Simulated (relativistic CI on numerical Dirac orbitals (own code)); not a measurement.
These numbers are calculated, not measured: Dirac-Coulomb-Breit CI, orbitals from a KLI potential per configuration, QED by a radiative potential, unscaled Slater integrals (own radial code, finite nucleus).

The strongest absorption lines from the ground level of an ion, among the configurations computed and to levels below about 19500 eV (vacuum wavelength in nm, gf): 0.06401 (0.24), 0.07452 (0.48), 0.07905 (0.22), 0.08113 (0.98), 0.08326 (0.3), 0.09789 (2.3), 0.09964 (0.12), 0.10995 (0.18).

Question: Which ion is it?
A. Rn76+
B. W64+
C. Cf88+
D. Rn74+

Answer: A. Rn76+ has 10 electrons and the ground level 2s2.2p6 1S_0; the strongest line goes to 2s2.2p5.3d 1P°_1. The pattern of lines fixes the number of electrons, and along that sequence the line energies rise steadily with the charge (about as its square where n changes within one kind of shell, about linearly where n is kept but much faster in heavy ions where fine structure, which grows about as Z⁴, sets the gap, and irregularly where shells cross), which fixes Z. Configurations outside the model, such as inner-shell arrays, can give stronger lines. At this charge energies of transitions that change n are usually good to better than 1 %, and those within a shell (Δn = 0) to a few per cent.

LS names give the leading component of a level, which can be under half, so a name can repeat, a term be missing and a line seem to break the LS rules.

Timing: the calculation behind this took 1.1 s on one thread (processor not recorded).
